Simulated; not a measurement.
`O/C=N/BF` + H₂ → `C=NBF` + H₂O at 500 K and 1 bar (hydrogenolysis of a C–O bond).

Computed with an electronic-structure code on PBE0-D4/def2-TZVP structures; ΔE is electronic, products minus reactants. CBS: MP2 limit from def2 TZ/QZ plus the TZ coupled-cluster correction, frozen cores. This one scheme is used for every species. One conformer a species, not always the lowest.

```tsv
species	CCSD(T)/CBS energy (Eh)	H − E (kJ/mol)	S (J/(mol·K))
`O/C=N/BF`	-294.38973	173.3	360.1
H₂	-1.17544	41.0	145.5
`C=NBF`	-219.19469	151.8	332.2
H₂O	-76.37941	73.2	206.3
```

H − E and S are ideal-gas, rigid-rotor, harmonic terms from PBE0-D4/def2-TZVP, for one conformer and one mirror image of each species. For small species the MP2-based limit differs from directly extrapolated CCSD(T) by up to some mEh (0.8 for H₂); such offsets cancel only in part. 1 Eh = 2625.50 kJ/mol, R = 8.31446 J/(mol·K).

Question: By hand: ΔE, ΔH, ΔS and ΔG.

Answer: ΔE = (-219.19469) + (-76.37941) − (-294.38973) − (-1.17544) = -0.00893 Eh = -23.4 kJ/mol. Δ(H − E) = 151.8 + 73.2 − 173.3 − 41.0 = 10.7, so ΔH = -12.7 kJ/mol. ΔS = 332.2 + 206.3 − 360.1 − 145.5 = 32.9 J/(mol·K). ΔG = -12.7 − 500 × (32.9)/1000 = -29.1 kJ/mol.

Question: By hand: the equilibrium constant, and the temperature at which ΔG would vanish if ΔH and ΔS stayed fixed.

Answer: log₁₀ K = −ΔG/(RT ln 10) = 3.0. ΔH and −TΔS have one sign here, so there is no such temperature.

TΔS isn't small against ΔH here. A doubt of 5 kJ/mol in ΔE shifts log₁₀ K by 0.5 here. Other conformers and mirror images would add mixing entropy, several J/(mol·K) or more a flexible species. These are equilibria of isolated gas molecules and say nothing of rates. Largest T1 diagnostic: 0.015 (customary marks: 0.02 for closed shells, 0.045 for open ones).

Wall-clock times of runs on species here (2 to 8 atoms): PBE0-D4/def2-TZVP relaxation (4 runs), 0.15 to 33 s each; PBE0-D4/def2-TZVP vibrational analysis (4 runs), 0.15 to 85 s each. They ran on 2 threads of Arm Neoverse V1 or Arm Neoverse V2 (where recorded). Some hosts were shared, and the program was a development build.
